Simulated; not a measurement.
Results of a calculation; reference values are marked as such.
Q: All-electron atom: Sg I in [Rn] 5f14 6d5 7s1 (not the ground configuration). Level of theory: scalar-relativistic Kohn-Sham, r2SCAN, spin-polarised, spherical densities, finite nucleus; open shells are filled with parallel spins first (spin-orbit coupling, left out, can overturn this in heavy ions); meta-GGA in the generalised Kohn-Sham scheme; Fermi nuclear charge, rms radius 5.97 fm (estimated from 0.836 A^(1/3) + 0.57 fm) (a radial shooting solver on a logarithmic mesh with Libxc functionals). Some entries of the table are withheld. Estimate them.

| orbital | occ. | eigenvalue (eV) | <1/r> (bohr^-1) |
|---|---|---|---|
| 1s down | 1 | -165868.3 | 163.2 |
| 1s up | 1 | -165868.3 | 163.2 |
| 2s up | 1 | -32918.55 | 38.59 |
| 2s down | 1 | -32918.41 | 38.59 |
| 2p up | 3 | -25654.01 | 29.10 |
| 2p down | 3 | -25653.89 | 29.10 |
| 3s up | 1 | -8694.649 | 13.95 |
| 3s down | 1 | -8694.644 | 13.95 |
| 3p up | 3 | -6733.844 | 11.36 |
| 3p down | 3 | -6733.835 | 11.36 |
| 3d up | 5 | -5395.927 | 10.31 |
| 3d down | 5 | -5395.859 | 10.31 |
| 4s up | 1 | -2406.555 | 6.107 |
| 4s down | 1 | -2406.469 | 6.107 |
| 4p up | 3 | -1768.979 | 5.123 |
| 4p down | 3 | -1768.916 | 5.123 |
| 4d up | 5 | -1256.707 | 4.600 |
| 4d down | 5 | -1256.620 | 4.600 |
| 4f up | 7 | -760.0944 | 4.249 |
| 4f down | 7 | -760.0082 | 4.249 |
| 5s up | 1 | -583.0508 | 2.846 |
| 5s down | 1 | -582.7934 | 2.846 |
| 5p up | 3 | -376.2555 | 2.381 |
| 5p down | 3 | -376.0583 | 2.380 |
| 5d up | 5 | -194.9440 | 2.020 |
| 5d down | 5 | -194.7863 | 2.020 |
| 6s up | 1 | -90.5644 | 1.234 |
| 6s down | 1 | -89.6657 | 1.247 |
| 6p up | 3 | -40.6619 | (1) |
| 6p down | 3 | -38.2693 | (2) |
| 5f up | 7 | -28.4802 | 1.516 |
| 5f down | 7 | -27.9630 | 1.528 |
| 7s up | 1 | -7.7267 | 0.4289 |
| 6d up | 5 | -4.1097 | 0.5477 |

A: 
(1) 6p up <1/r> (bohr^-1): 0.9338
(2) 6p down <1/r> (bohr^-1): 0.9585

The calculation behind this took 0.29 s of wall time on one thread of AMD EPYC 7R43. The host was shared, so the time is rough.
